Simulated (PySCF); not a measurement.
## Finite-field polarisability of O⁻ (oxygen, charge -1)

[He] 2s2 2p5, 2P determinant. All numbers are calculated (PySCF 2.14, the non-relativistic Hamiltonian (point nucleus), in def2-QZVPPD). Frozen: 1s2. Energy changes in a uniform field (μhartree):

```json
{"axis": "x", "F (au)": "0.0043", "HF": "-99.316", "MP2": "-123.369", "CCSD": "-118.748", "CCSD(T)": "-125.380"}
{"axis": "x", "F (au)": "0.0086", "HF": "-397.398", "MP2": "-493.759", "CCSD": "-475.279", "CCSD(T)": "-501.872"}
{"axis": "y", "F (au)": "0.0034", "HF": "-99.199", "MP2": "-125.605", "CCSD": "-121.767", "CCSD(T)": "-131.762"}
{"axis": "y", "F (au)": "0.0068", "HF": "-397.670", "MP2": "-502.693", "CCSD": "-487.857", "CCSD(T)": "-527.849"}
```

By symmetry the remaining axis equals y.

(1) Derive α along x at CCSD(T) from the two fields.

(2) And the mean polarisability at each level?

The polarisability of an anion needs two sets of diffuse s and p functions; this basis lacks them, so these values show the method and not the converged property.

Results:

(1) With ΔE = −αF²/2 − γF⁴/24, α = −(16 ΔE(F) − ΔE(2F))/(6F²) = 13.56 bohr³.

(2) The components xx, yy, zz at CCSD(T) are 13.56, 22.78, 22.78, the third axis being equal by symmetry to one of the two computed. Means: HF 15.01, MP2 18.93, CCSD 18.32, CCSD(T) 19.71 bohr³.
